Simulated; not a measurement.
Task: Coherent X-ray form factor from a spherical all-electron density. All-electron calculation, Dirac Kohn-Sham, LDA (Slater exchange, Perdew-Wang correlation), spin-unpolarised, spherical densities, finite nucleus; Fermi nuclear charge, rms radius of each element as measured or else 0.836 A^(1/3) + 0.57 fm. Program: a radial shooting solver on a logarithmic mesh with Libxc functionals.

sin(theta)/lambda (1/angstrom),f0 (electrons)
0.05,87.460
0.1,83.728
0.15,79.305
0.2,74.966
0.25,70.865
0.3,67.019
0.4,60.148
0.5,54.278
0.6,49.176
0.8,40.795
1,34.406
1.25,28.263
1.5,23.456
2,17.174

The species is in the configuration that NIST lists as its ground one. Which atom or ion scatters so?

Result: The thorium ion Th+, [Rn] 6d1 7s2. Extrapolating in s^2 from the first two rows gives f0(0) = 88.7, near the electron count 89; among species with that count, the fall with angle is slower the higher Z, and the table is that of Z = 90; from so few rows the species is fixed only to a neighbour or two.

Timing: the run behind this took 0.15 s (wall time) on one thread (processor not recorded).
